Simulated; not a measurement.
**Molecular dynamics of CuSi16, charge +1**

Input:

```yaml
accuracy: low
crystal:
  lattice:
    - [0.0, 5.43, 5.43]
    - [5.43, 0.0, 5.43]
    - [5.43, 5.43, 0.0]
  atoms:
    - { symbol: Si, position: [-0.00551763, -0.00563132, 0.01702268] }
    - { symbol: Si, position: [0.13435112, 0.12805855, 0.11535167] }
    - { symbol: Si, position: [0.00224632, -0.00053065, 0.50597218] }
    - { symbol: Si, position: [0.11445728, 0.12506298, 0.64269367] }
    - { symbol: Si, position: [-5.81e-06, 0.49999758, 0.01684359] }
    - { symbol: Si, position: [0.12249165, 0.62247313, 0.14350144] }
    - { symbol: Si, position: [-0.00187218, 0.49808777, 0.51690767] }
    - { symbol: Si, position: [0.12230951, 0.62235689, 0.64200987] }
    - { symbol: Si, position: [0.51487992, 0.01484937, -0.04479538] }
    - { symbol: Si, position: [0.62216673, 0.12215876, 0.11736673] }
    - { symbol: Si, position: [0.48865361, -0.01138802, 0.50332227] }
    - { symbol: Si, position: [0.63371013, 0.13385412, 0.5827604] }
    - { symbol: Si, position: [0.49438661, 0.49446804, 0.01705819] }
    - { symbol: Si, position: [0.62804004, 0.6343708, 0.11539797] }
    - { symbol: Si, position: [0.49943417, 0.50239586, 0.50597474] }
    - { symbol: Si, position: [0.62510817, 0.61445456, 0.64273772] }
    - { symbol: Cu, position: [0.38113526, 0.88139247, 0.32449389] }
total_charge: 1
basis:
  ecutwfc: 420.0
kpoints:
  mp_grid: { grid: [2, 2, 2] }
hamiltonian:
  xc: pbesol
  pseudopotentials: { kind: paw, paw: { folder: soft_1 } }
scf:
  occupations: { method: fermi_dirac, width: 0.02 }
  lower_state_search: "off"
md:
  timestep: 2
  n_steps: 160
  ensemble: nve
  temperature: 3000.0
  initial_velocities: maxwell_boltzmann
  seed: 900111
```

Run as:

```bash
$ dft run input.yaml --threads 1 --pin off --max-ram 3072MiB --backend cpu --events-out ev --progress --plain --runs-dir out
```

It starts from a relaxed structure.

Output, in part (step lines):

```
md step     0: t =     0.00 fs  T =  3000.0 K  F+E_penalty+E_count = -16537.19585915 eV  E_kin = 6.204480 eV  conserved = -16530.99137920 eV  (10 SCF iters)
md step     1: t =     2.00 fs  T =  2950.1 K  F+E_penalty+E_count = -16537.09033128 eV  E_kin = 6.101295 eV  conserved = -16530.98903673 eV  (8 SCF iters)
md step     2: t =     4.00 fs  T =  2812.3 K  F+E_penalty+E_count = -16536.80207370 eV  E_kin = 5.816336 eV  conserved = -16530.98573791 eV  (7 SCF iters)
md step     3: t =     6.00 fs  T =  2608.4 K  F+E_penalty+E_count = -16536.37672661 eV  E_kin = 5.394587 eV  conserved = -16530.98213928 eV  (8 SCF iters)
md step     4: t =     8.00 fs  T =  2364.2 K  F+E_penalty+E_count = -16535.86726006 eV  E_kin = 4.889618 eV  conserved = -16530.97764184 eV  (8 SCF iters)
md step     5: t =    10.00 fs  T =  2108.7 K  F+E_penalty+E_count = -16535.33528189 eV  E_kin = 4.361147 eV  conserved = -16530.97413512 eV  (9 SCF iters)
md step     6: t =    12.00 fs  T =  1865.8 K  F+E_penalty+E_count = -16534.83130909 eV  E_kin = 3.858824 eV  conserved = -16530.97248548 eV  (8 SCF iters)
md step     7: t =    14.00 fs  T =  1650.6 K  F+E_penalty+E_count = -16534.38467641 eV  E_kin = 3.413654 eV  conserved = -16530.97102232 eV  (8 SCF iters)
[... lines left out ...]
md step   160: t =   320.00 fs  T =   814.5 K  F+E_penalty+E_count = -16532.65887821 eV  E_kin = 1.684611 eV  conserved = -16530.97426763 eV  (7 SCF iters)
```

The steps, from the saved trajectory:

| time (fs) | T (K) | potential energy less start (eV) | conserved less start (meV/atom) |
| --- | --- | --- | --- |
| 0 | 3000 | 0.000 | 0.00 |
| 10 | 2109 | 1.861 | 1.01 |
| 20 | 1256 | 3.628 | 1.23 |
| 30 | 1282 | 3.569 | 0.94 |
| 40 | 1478 | 3.163 | 0.92 |
| 50 | 1680 | 2.745 | 0.91 |
| 60 | 1773 | 2.549 | 0.65 |
| 70 | 1250 | 3.634 | 0.86 |
| 80 | 834 | 4.499 | 1.20 |
| 90 | 1196 | 3.743 | 0.69 |
| 100 | 1185 | 3.769 | 0.88 |
| 110 | 971 | 4.213 | 0.97 |
| 120 | 861 | 4.441 | 1.00 |
| 130 | 901 | 4.356 | 0.92 |
| 140 | 983 | 4.188 | 0.99 |
| 150 | 1219 | 3.698 | 0.84 |
| 160 | 1308 | 3.514 | 0.84 |
| 170 | 1180 | 3.779 | 0.92 |
| 180 | 1146 | 3.850 | 0.98 |
| 190 | 1295 | 3.540 | 0.78 |
| 200 | 1147 | 3.847 | 0.92 |
| 210 | 1049 | 4.053 | 1.10 |
| 220 | 1446 | 3.229 | 0.84 |
| 230 | 1676 | 2.749 | 0.67 |
| 240 | 1402 | 3.322 | 0.99 |
| 250 | 1324 | 3.480 | 0.86 |
| 260 | 1281 | 3.570 | 0.88 |
| 270 | 1250 | 3.636 | 0.93 |
| 280 | 1338 | 3.453 | 0.96 |
| 290 | 1490 | 3.138 | 0.80 |
| 300 | 1321 | 3.487 | 0.79 |
| 310 | 856 | 4.452 | 1.07 |
| 320 | 815 | 4.537 | 1.01 |

All steps were run. The conserved energy stayed within 1.3 meV per atom of its start (net change 1 meV per atom), so the integration is sound. Over the second half the temperature averaged 0.42 of the 3000 K drawn at the start: a run that starts near a minimum puts about half its kinetic energy into the potential. A run of 0.32 ps of so small a system gives no equilibrium averages. Limits of this set-up: coarse k mesh, PAW files made for another functional, a small cell, in which the defect meets its images, low accuracy level, charged cell in a uniform background, uncorrected.

Mean squared displacements from the first frame to the last, about the centre of mass: Si 0.43 Å², Cu 0.54 Å².

Last frame:

```xyz
17
Lattice="0.0000 5.4300 5.4300 5.4300 0.0000 5.4300 5.4300 5.4300 0.0000" Properties=species:S:1:pos:R:3
Si -0.140 0.034 -0.110
Si 1.695 0.933 0.775
Si 2.743 2.845 0.100
Si 4.252 4.178 1.644
Si 2.672 -0.039 2.450
Si 3.933 1.503 3.814
Si 5.686 2.810 2.795
Si 6.681 4.542 3.978
Si 0.415 2.396 2.433
Si 0.856 3.549 4.531
Si 2.761 4.757 3.413
Si 3.854 7.272 3.658
Si 2.548 2.309 5.665
Si 3.818 3.773 7.059
Si 4.900 5.738 5.240
Si 7.473 6.560 7.742
Cu 6.700 4.419 6.439
```

Time of the run: 15 min on 1 thread of Arm Neoverse V1, with other jobs on the host, peak memory 0.65 GiB.
